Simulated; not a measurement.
The numbers below are computed, except where a source is named.
Cm2+, 94 electrons, occupied as [Rn] 5f6.5 7p1.5 (fractional occupations, a model configuration).

Level of theory: Dirac Kohn-Sham, LDA (Slater exchange, Perdew-Wang correlation), spin-unpolarised, spherical densities, finite nucleus; open shells fill j = l - 1/2 first; Fermi nuclear charge, rms radius 5.8153 fm (a radial shooting solver on a logarithmic mesh with Libxc functionals).

Energy parts (Ry):
part                        energy
total                  -62646.1564
kinetic                 78452.0672
electron-nucleus      -163170.3268
Hartree                 23075.9794
exchange-correlation    -1003.8763

Orbitals (lengths in bohr, moments of r in powers of bohr; r(max) is where P^2 peaks):
orbital  occ.  eigenvalue (Ry)    r(max)      <r^2>  small-component weight
1s1/2       2        -9429.054  0.007518  0.0002322                1.40e-01
2s1/2       2        -1791.647   0.04549   0.003394                3.34e-02
2p1/2       2        -1732.987   0.03202   0.002311                3.37e-02
2p3/2       4        -1385.039   0.04149   0.003470                2.79e-02
3s1/2       2        -459.7151    0.1287    0.02199                1.15e-02
3p1/2       2        -432.3777    0.1187    0.01963                1.15e-02
3p3/2       4        -351.3253    0.1374    0.02570                9.84e-03
3d3/2       4        -307.6335    0.1052    0.01917                9.74e-03
3d5/2       6        -291.5811    0.1101    0.02077                9.33e-03
4s1/2       2        -121.2268    0.2857     0.1010                4.26e-03
4p1/2       2        -108.6405    0.2810     0.1001                4.17e-03
4p3/2       4        -87.03514    0.3169     0.1267                3.51e-03
4d3/2       4        -66.91243    0.3039     0.1246                3.30e-03
4d5/2       6        -62.99598    0.3140     0.1329                3.15e-03
4f5/2       6        -36.47353    0.2640     0.1233                2.81e-03
4f7/2       8        -35.41581    0.2683     0.1272                2.75e-03
5s1/2       2        -28.78172    0.5863     0.4214                1.44e-03
5p1/2       2        -23.70231    0.6000     0.4525                1.34e-03
5p3/2       4        -18.28499    0.6731     0.5734                1.10e-03
5d3/2       4        -10.80082    0.7189     0.7069                8.98e-04
5d5/2       6         -9.99118    0.7423     0.7574                8.45e-04
6s1/2       2         -5.52778     1.231      1.997                3.59e-04
6p1/2       2         -3.99791     1.332      2.453                2.92e-04
6p3/2       4         -3.07861     1.527      3.277                2.19e-04
5f5/2       6         -1.98875    0.9081      1.663                4.35e-04
5f7/2     0.5         -1.88162    0.9259      1.757                4.16e-04
7p1/2     1.5         -1.02590     3.361      15.16                4.98e-05
7p3/2       0         -0.88857     3.823      19.04                4.13e-05

The highest occupied level is 7p1/2 at -13.958 eV. Summed over all electrons, <r^2> = 71.40 bohr^2, which gives a Langevin (diamagnetic) susceptibility term of -56.5 x 10^-6 cm^3/mol. The density falls to 0.001 e/bohr^3 at r = 4.77 bohr. The electron density at the nucleus is 8.632e+06 e/bohr^3.

Time and hardware: the run behind this took 0.19 s on one thread (processor not recorded).
